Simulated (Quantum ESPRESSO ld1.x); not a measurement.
All-electron atom: Am X in [Hg] 5f3 6p3 (the NIST ground configuration). All-electron calculation, scalar-relativistic Kohn-Sham, LDA (Slater exchange, VWN5 correlation), spin-polarised, spherical densities, point nucleus; open shells are filled with parallel spins first. Program: ld1.x of Quantum ESPRESSO 7.5.

Radial electron density D(r) = 4 pi r^2 rho(r):

r (bohr),D(r) (e/bohr),spin D(r)
0.0006101,14.03,-0.0000997
0.0008137,20.41,-0.000138
0.001085,29.30,-0.000180
0.001448,41.33,-0.000209
0.001931,56.93,-0.000179
0.002575,75.99,0.0000278
0.003435,97.29,0.000692
0.004581,118.0,0.00243
0.006061,133.1,0.00635
0.008084,138.7,0.0150
0.01078,133.0,0.0317
0.01438,122.9,0.0598
0.01918,124.4,0.0969
0.02558,148.9,0.124
0.03412,181.3,0.107
0.04551,184.8,0.0325
0.0607,157.2,0.00281
0.08095,154.6,0.172
0.108,181.5,0.427
0.144,156.5,0.567
0.1921,114.0,1.01
0.2562,130.5,1.28
0.3417,111.8,0.257
0.4557,57.78,0.562
0.603,43.53,2.46
0.8042,33.03,3.26
1.073,17.20,4.71
1.431,8.110,4.66
1.908,2.360,1.80
2.545,0.2462,0.214
3.394,0.006269,0.00585

D(r) has 4 maxima, at r = 0.00802, 0.0404, 0.113, 0.278 bohr, and minima at 0.0163, 0.0712, 0.198 bohr, inside which lie 1.82, 10.78, 30.09 electrons.

The calculation behind this took 1 s of wall time on one thread (processor not recorded).
